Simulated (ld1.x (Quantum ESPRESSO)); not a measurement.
# LDA (PZ) RRKJ dataset for bismuth (Bi), scalar-relativistic all-electron reference.

The input file (ld1.x (Quantum ESPRESSO) 7.5):

```
&input
   title='Bi', zed=83., rel=1, dft='PZ', iswitch=3,
   config='[Xe] 4f14 5d10 6s2 6p3',
   nld=4, rlderiv=2.55, eminld=-13.0, emaxld=5.0, deld=0.04
 /
 &inputp
   pseudotype=2, tm=.false., rho0=0.001, lloc=-2, rcloc=0.60,
   nlcc=.false.,
   file_pseudopw='Bi.UPF', file_wfcaegen='ae.wfc', file_wfcncgen='nc.wfc', file_beta='beta', file_chi='chi'
 /
4
6S  1  0   2.00   0.00  1.55  1.55  0.0
6P  2  1   3.00   0.00  2.35  2.35  0.0
5D  3  2  10.00   0.00  1.15  1.15  0.0
4F  4  3  14.00   0.00  0.80  0.80  0.0
 &test
   configts(1)='4f14 5d10 6s2 6p3'
 /
```

Command:

```bash
ld1.x < Bi.in > Bi.out
```

The program printed (shortened: banner, matrices, multipoles, cross overlaps and the repeated all-electron block are left out):

```
[... start of the log left out ...]
     s(2S/2S) =  1.000000  <r> =   0.0665  <r2> =    0.0052  r(max) =   0.0561
     s(2P/2P) =  1.000000  <r> =   0.0606  <r2> =    0.0045  r(max) =   0.0471
     s(3S/3S) =  1.000000  <r> =   0.1717  <r2> =    0.0337  r(max) =   0.1582
     s(3P/3P) =  1.000000  <r> =   0.1738  <r2> =    0.0350  r(max) =   0.1582
     s(4S/4S) =  1.000000  <r> =   0.3773  <r2> =    0.1606  r(max) =   0.3565
     s(4P/4P) =  1.000000  <r> =   0.4029  <r2> =    0.1844  r(max) =   0.3748
     s(3D/3D) =  1.000000  <r> =   0.1575  <r2> =    0.0290  r(max) =   0.1295
     s(5S/5S) =  1.000000  <r> =   0.8299  <r2> =    0.7716  r(max) =   0.7739
     s(5P/5P) =  1.000000  <r> =   0.9475  <r2> =    1.0123  r(max) =   0.8553
     s(4D/4D) =  1.000000  <r> =   0.4227  <r2> =    0.2062  r(max) =   0.3795
     s(4F/4F) =  1.000000  <r> =   0.4411  <r2> =    0.2322  r(max) =   0.3434
     s(5D/5D) =  1.000000  <r> =   1.2360  <r2> =    1.7707  r(max) =   1.0316
     s(6S/6S) =  1.000000  <r> =   2.1663  <r2> =    5.3160  r(max) =   1.8564
     s(6P/6P) =  1.000000  <r> =   3.0419  <r2> =   10.7260  r(max) =   2.4441

     ------------------------ End of All-electron run ------------------------

     --------------------- Generating NC pseudopotential ---------------------

      Generating local potential from pseudized AE potential:
      Matching radius rcloc =   0.6000
      Enforcing V''(0)=0 (lloc=-2)

      Local pseudo, rcloc= 0.595 Estimated cut-off energy=    87.01 Ry
     Message from routine compute phi:
     negative determinant

      ld=   0.804477 f2ae  2.300472 faenor  0.177093
           0        1284        1283   100.09896956411470

 %%%%%%%%%%%%%%%%%%%%%%%%%%%%%%%%%%%%%%%%%%%%%%%%%%%%%%%%%%%%%%%%%%%%%%%%%%%%%%
     Error in routine compute_chi (1):
     n is too large
 %%%%%%%%%%%%%%%%%%%%%%%%%%%%%%%%%%%%%%%%%%%%%%%%%%%%%%%%%%%%%%%%%%%%%%%%%%%%%%

     stopping ...
```

The run stopped because the Bessel-function wave could not be built (negative determinant in compute_phi), and the routine for χ then failed on it.

The run took about 0.14 s on one core of a shared server CPU.
